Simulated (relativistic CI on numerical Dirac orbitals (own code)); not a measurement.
Lv⁵⁴⁺: q coefficients and field-shift factors

Method of calculation: Dirac-Coulomb-Breit CI, orbitals from a KLI potential per configuration, derivatives by finite differences, unscaled Slater integrals, QED left out (own radial code, finite nucleus).

Configuration list (outside the closed core [Kr] 4d10): 4f14 5s2, 4f14 5s 5p, 4f14 5p2, 4f14 5s 5d, 4f14 5s 5f, 4f14 5d2, 4f12 5s2 5p2, 4f13 5s2 5p. Levels of other configurations are missing.

With x = (α/α₀)² − 1 an excitation energy changes as ω = ω₀ + qx; K = 2q/ω₀ is the relative enhancement. Terms are leading LS components, so labels can repeat. The field-shift factor is F = δν/δ⟨r²⟩ for the transition from the lowest level.

Lowest level 4f14 5s2 1S_0.

| Level | ω₀ (cm⁻¹) | q (cm⁻¹) | F (GHz/fm²) |
| --- | --- | --- | --- |
| 4f14 5s 5p 3P°_0 | 901185 | 136400 | -40000 |
| 4f14 5s 5p 3P°_1 | 973548 | 160900 | -40200 |
| 4f14 5p2 3P_0 | 2024368 | 342700 | -80500 |
| 4f14 5s 5p 3P°_2 | 3771635 | 5.49e+06 | -54400 |
| 4f14 5s 5p 1P°_1 | 3891217 | 5.424e+06 | -53700 |
| 4f13 5s2 5p 3D_3 | 4286243 | -6.74e+06 | 16200 |
| 4f13 5s2 5p 3G_4 | 4291943 | -6.737e+06 | 16100 |
| 4f13 5s2 5p 3G_3 | 4652358 | -6.414e+06 | 16400 |
| 4f13 5s2 5p 3F_2 | 4670505 | -6.387e+06 | 16300 |
| 4f14 5p2 3P_1 | 4822887 | 5.633e+06 | -94600 |
| 4f14 5p2 1D_2 | 4836989 | 5.625e+06 | -93600 |
| 4f14 5s 5d 3D_1 | 5307026 | 5.584e+06 | -53900 |
| 4f14 5s 5d 3D_2 | 5343056 | 5.571e+06 | -54300 |
| 4f14 5s 5d 3D_3 | 5775219 | 6.099e+06 | -53800 |
| 4f14 5s 5d 1D_2 | 5832426 | 6.069e+06 | -54100 |
| 4f13 5s2 5p 3G_5 | 7163447 | -1.365e+06 | 1810 |
| 4f13 5s2 5p 1D_2 | 7170508 | -1.362e+06 | 1810 |
| 4f13 5s2 5p 1F_3 | 7185139 | -1.364e+06 | 1810 |
| 4f13 5s2 5p 3F_4 | 7201624 | -1.362e+06 | 1810 |
| 4f13 5s2 5p 3D_1 | 7516546 | -1.033e+06 | 2010 |
| 4f13 5s2 5p 3G_4 | 7539130 | -1.034e+06 | 2010 |
| 4f13 5s2 5p 3F_2 | 7552439 | -1.033e+06 | 2010 |
| 4f13 5s2 5p 3F_3 | 7566278 | -1.032e+06 | 2010 |

At this charge energies of transitions that change n are usually good to better than 1 %, and those within a shell (Δn = 0) to a few per cent.

**Question.** Which transition from the lowest level has the largest |K|?

**Answer.** 4f13 5s2 5p 3D_3 at 4286243 cm⁻¹, K = -3.15.
